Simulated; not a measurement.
Question: These are the eigenvalues of the occupied orbitals of an atom or ion with whole-number occupations (eV). Calculated with a radial shooting solver on a logarithmic mesh with Libxc functionals: Dirac Kohn-Sham, BLYP, spin-unpolarised, spherical densities, finite nucleus; Fermi nuclear charge, rms radius of each element as measured or else 0.836 A^(1/3) + 0.57 fm.

1s1/2: -96360.86
2s1/2: -17997.86
2p1/2: -17346.39
2p3/2: -14743.53
3s1/2: -4875.954
3p1/2: -4578.669
3p3/2: -3990.359
3d3/2: -3503.371
3d5/2: -3379.330
4s1/2: -1625.167
4p1/2: -1493.740
4p3/2: -1343.938
4d3/2: -1129.583
4d5/2: -1101.112
4f5/2: -820.8867
4f7/2: -813.7785

Which element is it, and in what charge state? The configuration may be excited. Open shells, if any, fill j = l - 1/2 first.

Answer: Z = 85, astatine, charge +25: At25+ in [Kr] 4d10 4f14. The list shows which subshells hold electrons but not how many an open one holds; the 1s level, -3541.2 hartree, gives Z - s = 84.2 by -(Z - s)^2/2, which with screening and relativity narrows Z to a few neighbours, and the depths of the outer levels then fix element, charge and occupations together.

Run time: the calculation behind this needed 0.12 s on one thread (processor not recorded).
